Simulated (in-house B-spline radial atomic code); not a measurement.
Successive ionisation energies of mendelevium; each step leads to the configuration of the next row (after the last: [Kr] 4d10 4f5). NIST's values go from ground level to ground level; the uncertainty of those that are theory runs from under 0.1 % in few-electron ions to several per cent in heavy many-electron ones. Computed with a B-spline radial code for spherical atoms: non-relativistic Hartree-Fock, average of the configuration, point nuclei.

This level leaves out relativity, spin-orbit splitting included, which matters for heavy ions.

| ion | configuration | ionisation energy (eV) | tabulated value (eV) | tabulated kind | computed minus tabulated (eV) | highest orbital | largest mean radius (bohr) |
| --- | --- | --- | --- | --- | --- | --- | --- |
| Md33+ | [Xe] 4f14 | 1142.8 | 1160 | tabulated theory | -17.2 | 5p | 0.60723 |
| Md34+ | [Kr] 4d10 4f14 5s2 5p5 | 1180.3 | 1210 | tabulated theory | -29.7 | 5p | 0.60356 |
| Md35+ | [Kr] 4d10 4f14 5s2 5p4 | 1218.1 | 1250 | tabulated theory | -31.9 | 5p | 0.60029 |
| Md36+ | [Kr] 4d10 4f14 5s2 5p3 | 1256.2 | 1290 | tabulated theory | -33.8 | 5p | 0.59708 |
| Md37+ | [Kr] 4d10 4f14 5s2 5p2 | 1294.6 | 1430 | tabulated theory | -135.4 | 5p | 0.59391 |
| Md38+ | [Kr] 4d10 4f14 5s2 5p1 | 1333.3 | 1480 | tabulated theory | -146.7 | 5p | 0.59078 |
| Md39+ | [Kr] 4d10 4f14 5s2 | 1434.8 | 1620 | tabulated theory | -185.2 | 5s | 0.58128 |
| Md40+ | [Kr] 4d10 4f14 5s1 | 1476.3 | 1660 | tabulated theory | -183.7 | 5s | 0.57813 |
| Md41+ | [Kr] 4d10 4f14 | 2033.1 | 1840 | tabulated theory | 193.1 | 4f | 0.31722 |
| Md42+ | [Kr] 4d10 4f13 | 2110.0 | 1930 | tabulated theory | 180.0 | 4f | 0.31594 |
| Md43+ | [Kr] 4d10 4f12 | 2188.0 | 2020 | tabulated theory | 168.0 | 4f | 0.31466 |
| Md44+ | [Kr] 4d10 4f11 | 2267.0 | 2110 | tabulated theory | 157.0 | 4f | 0.31338 |
| Md45+ | [Kr] 4d10 4f10 | 2347.0 | 2200 | tabulated theory | 147.0 | 4f | 0.3121 |
| Md46+ | [Kr] 4d10 4f9 | 2428.0 | 2290 | tabulated theory | 138.0 | 4f | 0.31082 |
| Md47+ | [Kr] 4d10 4f8 | 2510.0 | 2390 | tabulated theory | 120.0 | 4f | 0.30954 |
| Md48+ | [Kr] 4d10 4f7 | 2593.0 | 2480 | tabulated theory | 113.0 | 4f | 0.30826 |
| Md49+ | [Kr] 4d10 4f6 | 2677.0 | 2580 | tabulated theory | 97.0 | 4f | 0.30698 |

Cost: 18 timed runs behind this needed 0.05 to 0.11 s of wall time each (median 0.09 s), on one thread (processor not recorded).
